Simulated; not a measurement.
Reactions of `C[O][Ga]([CH3])[F]`.

Computed with an electronic-structure code on PBE0-D4/def2-TZVP structures; ΔE is electronic, products minus reactants. CCSD(T)/CBS is the MP2 limit (def2-TZVPP, def2-QZVPP) plus CCSD(T) − MP2 in def2-TZVPP, frozen cores. DFT in def2-TZVPP. B3LYP here is the variant with VWN-RPA as its local correlation; programs differ in this. Elements past krypton have def2 core potentials. For Ga, Ge, Nb, Se outer-core shells are correlated without core-valence functions, which leaves a few kJ/mol of doubt a bond. Scalar relativity is left out up to krypton. Each species was taken in one conformer, which may not be the lowest.

```tsv
reaction	CCSD(T)/CBS(def2) (kJ/mol)
`C[O][Ga]([CH3])[F]` + `P[SiH2][SeH]` → `[CH3][Ga]([F])[SeH]` + `CO[SiH2]P`	-78
`C[O][Ga]([CH3])[F]` + `C=C([SiH3])BC` → `C[BH][Ga]([CH3])[F]` + `C=C([SiH3])OC`	?
`C[O][Ga]([CH3])[F]` + `Cl[SiH]1[O][GeH2]1` → `C[O][Ga]([CH3])[Cl]` + `F[SiH]1[O][GeH2]1`	-74
`C[O][Ga]([CH3])[F]` + `FC([SiH3])S` → `C[O][Ga]([CH3])[SH]` + `FC(F)[SiH3]`	22
`C[O][Ga]([CH3])[F]` + `[NH]=[Nb]([NH2])([F])[F]` → `C[O][Ga]([F])[F]` + `[CH3][Nb](=[NH])([NH2])[F]`	112
```

**Question.** Fill in the missing values. (Best estimate.)

**Answer.** The calculation gave: `C[O][Ga]([CH3])[F]` + `C=C([SiH3])BC` → `C[BH][Ga]([CH3])[F]` + `C=C([SiH3])OC`: +143.8 kJ/mol.

Largest T1 diagnostic: 0.020, for `[NH]=[Nb]([NH2])([F])[F]`.

Wall-clock times of runs on species here (7 to 14 atoms): PBE0-D4/def2-TZVPP single point (16 runs), 1.5 to 18 s each on 2 to 4 threads, plus one NVIDIA H100 GPU for one of the runs; CCSD(T)/def2-QZVPP single point, 5.4 min on one NVIDIA H100 GPU, with 2 threads. They ran on various AMD EPYC, Arm Neoverse and Intel Xeon processors (where recorded). Some hosts and some GPUs were shared with other jobs. The program was a development build.
